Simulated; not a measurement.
Species: Ra75+. Configuration: [Ne] 3s2 3p1. Method: Dirac Kohn-Sham, PBE, spin-unpolarised, spherical densities, finite nucleus; open shells fill j = l - 1/2 first; Fermi nuclear charge, rms radius 5.7211 fm; computed with a radial shooting solver on a logarithmic mesh with Libxc functionals.

Normalised radial functions P(r) = r R(r) (large component), r in bohr:

r,2p1/2,2p3/2,3p1/2
0.001663,0.2529,0.0488,0.1426
0.002064,0.3153,0.0722,0.1777
0.002562,0.3954,0.1064,0.2228
0.003179,0.4985,0.1559,0.2806
0.003914,0.6257,0.2239,0.3518
0.004858,0.7947,0.3236,0.4459
0.006029,1.0104,0.4631,0.5651
0.007483,1.2823,0.6548,0.7136
0.009287,1.6182,0.9122,0.8939
0.01153,2.0217,1.2474,1.1044
0.01419,2.4686,1.6504,1.3268
0.01761,2.9724,2.1473,1.5564
0.02186,3.4736,2.6991,1.7443
0.02713,3.9027,3.2517,1.8276
0.03367,4.1677,3.7174,1.7234
0.04179,4.1722,3.9838,1.3449
0.05145,3.8680,3.9499,0.6695
0.06386,3.2370,3.5567,-0.3271
0.07925,2.3882,2.8392,-1.4652
0.09836,1.5064,1.9532,-2.4498
0.1221,0.7821,1.1180,-2.9457
0.1503,0.3312,0.5270,-2.7836
0.1865,0.1012,0.1831,-2.0639
0.2315,0.0213,0.0449,-1.1670
0.2873,0.0028,0.0072,-0.4801
0.3566,0.0002,0.0007,-0.1345
0.4426,0.0000,0.0000,-0.0236

2p1/2: eigenvalue -25253 eV, 0 radial nodes, <r> = 0.0486 bohr, 90 % of the charge inside 0.0816 bohr. 2p3/2: eigenvalue -22095 eV, 0 radial nodes, <r> = 0.0579 bohr, 90 % of the charge inside 0.0938 bohr. 3p1/2: eigenvalue -10307.7 eV, 1 radial node at r = 0.0598 bohr, <r> = 0.136 bohr, 90 % of the charge inside 0.204 bohr.

Time and hardware: the calculation behind this took 0.09 s of wall time on one thread (processor not recorded).
